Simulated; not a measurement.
A made-up structure of CH4BFSi, closed shell:

F1  (-0.046, 0.643, -2.740)
B2  (0.256, 0.022, -1.664)
C3  (0.530, -0.590, -0.463)
Si4  (-0.293, 0.168, 0.997)
H5  (-0.757, -0.058, 2.320)
H6  (0.685, 0.668, 2.003)
H7  (-1.105, 1.325, 0.523)
H8  (-1.202, -0.783, 1.693)
(Å)

It is relaxed with PBE-D4/def2-SVP and then PBE0-D4/def2-TZVP. Atoms count as bonded within 1.22 times the sum of their covalent radii (H–H: 0.88 Å). The end point is not checked to be a true minimum.

(1) Does its bonding change? (Judge from chemistry; the calculation decides.)

Answers

(1) By the calculation: Yes. Formed: H5–H8; broken: Si4–H5, Si4–H8.

Where it ends: The first stage lowers the energy by 3.17 eV in 30 steps. It ends as a complex of CH₂BFSi ([F][B][C][SiH2]) + H₂:
| atom | x (Å) | y (Å) | z (Å) |
| --- | --- | --- | --- |
| F1 | 0.2671 | -0.4371 | -3.2464 |
| B2 | 0.2337 | -0.0053 | -2.0346 |
| C3 | 0.1987 | 0.4488 | -0.7621 |
| Si4 | 0.1584 | 1.0088 | 0.8052 |
| H5 | -1.5506 | -0.9871 | 2.7076 |
| H6 | 1.1554 | 0.6706 | 1.8496 |
| H7 | -0.8723 | 1.9261 | 1.3488 |
| H8 | -1.5223 | -1.2300 | 2.0010 |

Labels in which every atom is bracketed show which atoms are joined, not bond orders.

For scale, one of the runs: PBE0-D4/def2-TZVP relaxation, 154 basis functions, launched by `dft run in.yaml --threads 2 --pin off --events-out ev --progress --plain --max-ram 4352MiB`. Hardware: 2 CPU threads of an Arm Neoverse V1, shared host. Wall time about 33 s.
